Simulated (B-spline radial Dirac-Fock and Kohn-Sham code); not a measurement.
The computed values come from a radial B-spline solver: ΔSCF Dirac-Fock with Breit, self-energy and vacuum polarisation, finite nucleus, configuration average. Electron correlation is not included.

Q: Identify the element and charge state from the binding energies below (tabulated ground configuration; the least bound level is included).

| level | binding energy (eV) |
| --- | --- |
| 1s | 91554.0 |
| 2s | 19324.3 |
| 2p1/2 | 18678.7 |
| 2p3/2 | 16496.7 |
| 3s | 7041.1 |
| 3p1/2 | 6763.3 |
| 3d | 5756.2 |

A: Pb⁵⁶⁺: Z = 82 with 26 electrons, [Ar] 3d8. The hydrogen-like estimate √(E/Ry) = 82.0 for the K level lies 0.0 above Z (screening lowers it, relativity raises it); the outermost level, at 5756.2 eV, fixes the charge.

Q: An atom or ion in its tabulated ground configuration has these computed binding energies (the last is its least bound level). Which is it?

| level | binding energy (eV) |
| --- | --- |
| L3 | 29918.8 |
| M1 | 13637.4 |
| M3 | 10751.7 |
| M4 | 10019.8 |
| N2 | 5956.5 |
| N3 | 5168.4 |
| N4,5 | 4738.9 |

A: Ds⁶⁵⁺: Z = 110 with 45 electrons, [Kr] 4d9.
